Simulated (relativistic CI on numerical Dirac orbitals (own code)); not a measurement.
## Electric-dipole transitions in Mt XLIX

Calculated at this level of theory: Dirac-Coulomb-Breit CI, separate exchange-only KLI orbitals for each configuration, a model potential for QED, unscaled Slater integrals (own radial code, finite nucleus).

Configurations in the expansion (outside the closed core [Kr]): 4d10 4f14 5s, 4d10 4f14 5p, 4d10 4f14 5d, 4d10 4f13 5s2, 4d10 4f14 5f, 4d10 4f14 5g, 4d10 4f13 5s 5p, 4d9 4f14 5s2, 4d10 4f14 6s, 4d10 4f13 5s 5d, 4d10 4f14 6p, 4d10 4f13 5s 5f, 4d9 4f14 5s 5p, 4d10 4f14 6d, 4d10 4f13 5s 6s, 4d10 4f14 6f, 4d10 4f13 5s 5g. Double excitations out of closed p, d and f shells are left out; levels of such configurations are missing from the list, as are those of other unlisted configurations, and high levels can miss mixing partners.

```
λ vac (Å)                          Lower                          Upper   A (s⁻¹)  E lower (10³ cm⁻¹)  E upper (10³ cm⁻¹)
   9.1144        4d10 4f14 5s 2S_1/2 [1]  4d10 4f13 5s 5g 2P°_3/2 [219]  3.05e+14                 0.0             10971.7
   9.1179        4d10 4f14 5s 2S_1/2 [1]  4d10 4f13 5s 5g 2P°_1/2 [218]  3.06e+14                 0.0             10967.5
   21.277      4d10 4f13 5s2 2F°_5/2 [5]       4d9 4f14 5s2 2D_3/2 [82]  8.24e+12              3201.0              7900.8
   21.321    4d10 4f13 5s 5p 2G_7/2 [12]    4d9 4f14 5s 5p 2F°_5/2 [85]  6.99e+12              4028.8              8719.1
   22.634   4d10 4f13 5s 5p 4G_11/2 [16]  4d10 4f13 5s 6s 4F°_9/2 [148]  4.86e+12              5592.3             10010.4
   23.130       4d10 4f14 5p 2P°_3/2 [3]       4d10 4f14 6s 2S_1/2 [43]  7.87e+12              2733.4              7056.8
   24.576     4d10 4f13 5s 5p 2D_5/2 [9]    4d9 4f14 5s 5p 2P°_3/2 [81]  5.67e+12              3770.7              7839.8
   24.578      4d10 4f13 5s2 2F°_7/2 [4]       4d9 4f14 5s2 2D_5/2 [42]  5.69e+12              2941.3              7010.0
   24.616     4d10 4f13 5s 5p 2G_7/2 [8]    4d9 4f14 5s 5p 2F°_5/2 [80]  4.92e+12              3768.9              7831.3
   24.631     4d10 4f13 5s 5p 4D_7/2 [6]    4d9 4f14 5s 5p 4D°_5/2 [78]  5.64e+12              3704.5              7764.4
   24.655     4d10 4f13 5s 5p 2G_9/2 [7]    4d9 4f14 5s 5p 2F°_7/2 [79]  4.83e+12              3767.3              7823.2
   24.692   4d10 4f13 5s 5p 4G_11/2 [16]   4d9 4f14 5s 5p 4F°_9/2 [140]  4.26e+12              5592.3              9642.2
   30.716     4d10 4f13 5s 5p 4D_7/2 [6]   4d10 4f13 5s 5d 4F°_7/2 [37]  2.92e+12              3704.5              6960.1
   30.811     4d10 4f13 5s 5p 4D_7/2 [6]   4d10 4f13 5s 5d 2H°_9/2 [35]  2.56e+12              3704.5              6950.1
   30.918    4d10 4f13 5s 5p 4G_5/2 [10]   4d10 4f13 5s 5d 4H°_7/2 [44]  3.42e+12              3966.2              7200.6
   30.939    4d10 4f13 5s 5p 2G_7/2 [12]   4d10 4f13 5s 5d 2G°_7/2 [51]  2.16e+12              4028.8              7261.0
   30.991     4d10 4f13 5s 5p 2G_7/2 [8]   4d10 4f13 5s 5d 2G°_7/2 [41]  2.35e+12              3768.9              6995.7
   31.008     4d10 4f13 5s 5p 2D_5/2 [9]   4d10 4f13 5s 5d 2G°_7/2 [41]  1.72e+12              3770.7              6995.7
   31.012     4d10 4f13 5s 5p 2G_9/2 [7]   4d10 4f13 5s 5d 2G°_9/2 [40]  2.01e+12              3767.3              6991.8
   31.028     4d10 4f13 5s 5p 2G_7/2 [8]   4d10 4f13 5s 5d 2G°_9/2 [40]  2.18e+12              3768.9              6991.8
   31.127     4d10 4f13 5s 5p 2D_5/2 [9]   4d10 4f13 5s 5d 2F°_5/2 [39]  3.23e+12              3770.7              6983.3
   31.128     4d10 4f13 5s 5p 4D_7/2 [6]   4d10 4f13 5s 5d 4P°_5/2 [34]  2.49e+12              3704.5              6917.1
   31.222    4d10 4f13 5s 5p 2G_7/2 [12]   4d10 4f13 5s 5d 2H°_9/2 [49]  4.32e+12              4028.8              7231.7
   31.248     4d10 4f13 5s 5p 2G_9/2 [7]  4d10 4f13 5s 5d 2H°_11/2 [38]  4.34e+12              3767.3              6967.5
   31.364       4d10 4f14 5p 2P°_1/2 [2]       4d10 4f14 5d 2D_3/2 [14]  2.05e+12               859.4              4047.8
   31.430     4d10 4f13 5s 5p 2D_5/2 [9]   4d10 4f13 5s 5d 2P°_3/2 [36]  3.62e+12              3770.7              6952.4
   31.435     4d10 4f13 5s 5p 2G_7/2 [8]   4d10 4f13 5s 5d 2H°_9/2 [35]  1.40e+12              3768.9              6950.1
   31.608       4d10 4f14 5p 2P°_1/2 [2]       4d10 4f14 5d 2D_3/2 [11]  2.31e+12               859.4              4023.1
   35.685      4d10 4f13 5s2 2F°_7/2 [4]    4d10 4f13 5s 5p 2F_7/2 [23]  4.06e+12              2941.3              5743.6
   35.705      4d10 4f13 5s2 2F°_5/2 [5]    4d10 4f13 5s 5p 2F_5/2 [32]  4.06e+12              3201.0              6001.7
   35.943      4d10 4f13 5s2 2F°_5/2 [5]    4d10 4f13 5s 5p 2G_7/2 [31]  3.90e+12              3201.0              5983.1
   35.982      4d10 4f13 5s2 2F°_7/2 [4]    4d10 4f13 5s 5p 2G_9/2 [22]  3.91e+12              2941.3              5720.5
   36.097      4d10 4f13 5s2 2F°_7/2 [4]    4d10 4f13 5s 5p 2D_5/2 [21]  3.50e+12              2941.3              5711.6
   36.133      4d10 4f13 5s2 2F°_5/2 [5]    4d10 4f13 5s 5p 2D_3/2 [30]  3.61e+12              3201.0              5968.5
   36.164       4d9 4f14 5s2 2D_5/2 [42]   4d9 4f14 5s 5p 2F°_7/2 [145]  3.95e+12              7010.0              9775.1
   36.585        4d10 4f14 5s 2S_1/2 [1]       4d10 4f14 5p 2P°_3/2 [3]  2.57e+12                 0.0              2733.4
   52.267   4d10 4f13 5s 5d 2H°_9/2 [35]   4d10 4f13 5s 5f 2I_11/2 [91]  1.33e+12              6950.1              8863.4
   52.605  4d10 4f13 5s 5d 2H°_11/2 [38]   4d10 4f13 5s 5f 4I_13/2 [92]  1.37e+12              6967.5              8868.4
   59.639  4d10 4f13 5s 5d 4H°_13/2 [52]  4d10 4f13 5s 5f 4I_15/2 [100]  1.06e+12              7262.4              8939.2
   59.798    4d10 4f13 5s 5p 4F_9/2 [20]  4d10 4f13 5s 5d 4G°_11/2 [55]  7.75e+11              5623.9              7296.2
   59.875   4d10 4f13 5s 5p 4G_11/2 [16]  4d10 4f13 5s 5d 4H°_13/2 [52]  9.49e+11              5592.3              7262.4
   59.880    4d10 4f13 5s 5p 2G_9/2 [26]  4d10 4f13 5s 5d 2H°_11/2 [69]  9.48e+11              5867.5              7537.5
   59.966       4d10 4f14 5d 2D_5/2 [15]      4d10 4f14 5f 2F°_7/2 [33]  1.05e+12              4361.4              6029.0
   61.425       4d10 4f14 5p 2P°_3/2 [3]       4d10 4f14 5d 2D_5/2 [15]  8.89e+11              2733.4              4361.4
   62.456    4d10 4f13 5s 5p 2G_9/2 [22]  4d10 4f13 5s 5d 2H°_11/2 [59]  7.42e+11              5720.5              7321.6
```

Terms are leading LS components. Brackets give the number of a level in order of energy, since labels repeat. The list gives strong lines, with weight on those to low levels, without lines whose two gauges differ by over a factor of 2.5. Levels whose partners in the same complex of configurations lie outside the list can be far off, and so can their lines. Rates are taken at the computed energies, electric ones in the length gauge.

At this charge energies of transitions that change n are usually good to better than 1 %, and those within a shell (Δn = 0) to a few per cent.

LS names give the leading component of a level, which can be under half, so a name can repeat, a term be missing and a line seem to break the LS rules.

The calculation behind this took 1.9 s of wall time on one thread of Intel Xeon Platinum 8259CL (Skylake/Cascade Lake). The host was shared, so the time is rough.
